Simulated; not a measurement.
Reactions of FH5N3V, SMILES `[NH]=[V]([NH2])([NH2])[F]`.

Isolated molecules relaxed with PBE0-D4/def2-TZVP; ΔE leaves out vibrations. CBS: MP2 limit from def2 TZ/QZ plus the TZ coupled-cluster correction, frozen cores. This one scheme is used for every species. DFT in def2-TZVPP. For V outer-core shells are correlated without core-valence functions, which leaves a few kJ/mol of doubt a bond. Scalar relativity is left out up to krypton. Each species was taken in one conformer, which may not be the lowest.

```json
{"reaction": "`[NH]=[V]([NH2])([NH2])[F]` + H₂O → `[NH]=[V]([NH2])([OH])[F]` + NH₃", "PBE-D4 (kJ/mol)": "-47", "B2PLYP (kJ/mol)": "-46"}
{"reaction": "`[NH]=[V]([NH2])([NH2])[F]` + `CNC` → `C[N](C)[V](=[NH])([NH2])[NH2]` + H–F", "PBE-D4 (kJ/mol)": "76", "B2PLYP (kJ/mol)": "76"}
{"reaction": "`[NH]=[V]([NH2])([NH2])[F]` + HCl → `[NH]=[V]([NH2])([NH2])[Cl]` + H–F", "PBE-D4 (kJ/mol)": "1", "B2PLYP (kJ/mol)": "-10"}
{"reaction": "`[NH]=[V]([NH2])([NH2])[F]` + H₂O → `[NH]=[V]([NH2])([NH2])[OH]` + H–F", "PBE-D4 (kJ/mol)": "48", "B2PLYP (kJ/mol)": "47"}
{"reaction": "`[NH]=[V]([NH2])([NH2])[F]` + NH₃ → `[NH]=[V]([NH2])([NH2])[NH2]` + H–F", "PBE-D4 (kJ/mol)": "100", "B2PLYP (kJ/mol)": "100"}
{"reaction": "`[NH]=[V]([NH2])([NH2])[F]` + H–F → `[NH]=[V]([NH2])([F])[F]` + NH₃", "PBE-D4 (kJ/mol)": "-81", "B2PLYP (kJ/mol)": "-80"}
```

Task: Give the CCSD(T)/CBS values in the same order. (Best estimate.)

Result: The calculation gave: -40, 54, -13, 39, 83, -67 kJ/mol.

Largest T1 diagnostic: 0.032, for `[NH]=[V]([NH2])([NH2])[NH2]`, so its coupled-cluster energy is less sure.

Wall times of runs on species here (2 to 18 atoms): PBE0-D4/def2-TZVPP single point (12 runs), 0.15 to 11 s each on 2 to 4 threads, plus one NVIDIA H100 GPU for one of the runs; PBE0-D4/def2-TZVP vibrational analysis (11 runs), 0.8 s to 6.2 min each on 2 to 4 threads, plus one NVIDIA H100 GPU for one of the runs. They ran on various AMD EPYC, Arm Neoverse and Intel Xeon processors (where recorded). Some hosts and some GPUs were shared with other jobs. The program was a development build.
